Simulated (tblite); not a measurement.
Species: 3,3,4,4,4-pentafluorobut-1-ene, C4H3F5.
Bonds: C1–C2 (double), C2–C3, C3–F4, C3–F5, C3–C6, C6–F7, C6–F8, C6–F9. Hydrogens: H10, H11 on C1; H12 on C2.

Computed with GFN2-xTB (tblite), gas phase: nudged elastic band of 9 images (0 to 8), spring 0.2 eV/Å², climbing image at the end, force threshold 0.05 eV/Å. No saddle search or frequency run followed, so the top image need not be a first-order saddle, and its height can exceed the method's true barrier by a kcal/mol or more.

The band describes a rotation about C3–C6 (CF2 carbon, CF3 carbon), followed by the dihedral F5–C3–C6–F8, from the optimised start (58°) to a second optimised geometry at 178°.

Problem. How does the energy change from image to image?

Solution. 
```tsv
image	dihedral (°)	E (kcal/mol)	C3–C6 (Å)	F5···F8 (Å)	largest true force (eV/Å)
0	58	0.00	1.556	2.76	0.01
1	73	0.32	1.558	2.89	0.04
2	88	0.99	1.562	3.03	0.05
3	103	1.62	1.568	3.17	0.04
4	118	1.88	1.570	3.29	0.04
5	134	1.61	1.568	3.39	0.06
6	149	0.97	1.563	3.46	0.06
7	163	0.31	1.558	3.50	0.06
8	178	0.00	1.556	3.52	0.01
```

Barriers of this band. The top is image 4 at 118°: 1.9 kcal/mol in either direction, as the ends lie within 0.002 eV of each other. The central bond is 0.014 Å longer at the top than at the start.

Problem. What rate follows at 350 K for crossing this barrier forward?

Solution. Taking the electronic barrier for the free energy of activation (no zero-point or entropy terms, transmission 1), rate = (kT/h)·exp(−ΔE/kT) ≈ 5 × 10^11 s⁻¹, whose inverse is 2 × 10^-12 s. An error of 1 kcal/mol in the barrier changes this by a factor of 4, and the method and the loose band can each miss by that much or more. The barrier is only 2.7 kT, where transition-state theory is rough.

The cost below is that of the whole band run. Hardware: Arm Neoverse V2, one thread, on a shared host. Cost: 1.5 s wall, 0.18 GiB resident at most.
